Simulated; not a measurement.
Results of a calculation; reference values are marked as such.
Pt4+, configuration [Xe] 4f14 5d6 (the NIST ground configuration).

Code: a radial shooting solver on a logarithmic mesh with Libxc functionals. Model: Dirac Kohn-Sham, LDA (Slater exchange, Perdew-Wang correlation), spin-unpolarised, spherical densities, finite nucleus; open shells fill j = l - 1/2 first; Fermi nuclear charge, rms radius 5.427 fm.

Energy parts (Ry):
part                       energy
total                 -36857.3895
kinetic                42132.7265
electron-nucleus      -92392.9178
Hartree                14092.8724
exchange-correlation    -690.0705

Orbitals (lengths in bohr, moments of r in powers of bohr; r(90%) holds 90 % of the orbital's charge):
| orbital | occ. | eigenvalue (Ry) | <r^2> | r(90%) |
|---|---|---|---|---|
| 1s1/2 | 2 | -5752.019 | 0.0004068 | 0.0313 |
| 2s1/2 | 2 | -1012.994 | 0.006153 | 0.112 |
| 2p1/2 | 2 | -971.6676 | 0.004359 | 0.0985 |
| 2p3/2 | 4 | -844.7368 | 0.005549 | 0.110 |
| 3s1/2 | 2 | -240.7734 | 0.04002 | 0.275 |
| 3p1/2 | 2 | -222.1060 | 0.03650 | 0.266 |
| 3p3/2 | 4 | -194.2099 | 0.04296 | 0.288 |
| 3d3/2 | 4 | -162.8905 | 0.03300 | 0.261 |
| 3d5/2 | 6 | -156.8719 | 0.03476 | 0.267 |
| 4s1/2 | 2 | -54.62810 | 0.1949 | 0.596 |
| 4p1/2 | 2 | -46.69673 | 0.1991 | 0.608 |
| 4p3/2 | 4 | -40.03395 | 0.2325 | 0.656 |
| 4d3/2 | 4 | -26.98620 | 0.2469 | 0.691 |
| 4d5/2 | 6 | -25.74670 | 0.2589 | 0.707 |
| 4f5/2 | 6 | -9.05533 | 0.3184 | 0.825 |
| 4f7/2 | 8 | -8.80065 | 0.3276 | 0.837 |
| 5s1/2 | 2 | -11.18589 | 1.004 | 1.35 |
| 5p1/2 | 2 | -8.61787 | 1.174 | 1.47 |
| 5p3/2 | 4 | -7.47234 | 1.394 | 1.61 |
| 5d3/2 | 4 | -3.95652 | 2.288 | 2.11 |
| 5d5/2 | 2 | -3.82497 | 2.414 | 2.17 |

The highest occupied level is 5d5/2 at -52.041 eV. The density falls to 0.001 e/bohr^3 at r = 3.13 bohr. Summed over all electrons, <r^2> = 33.41 bohr^2, which gives a Langevin (diamagnetic) susceptibility term of -26.5 x 10^-6 cm^3/mol.

Run on one thread of a shared host, so times are rough (Intel(R) Xeon(R) Platinum 8488C): 0.16 s of CPU time, 0.17 s wall, 15 iterations on 2189 mesh points.
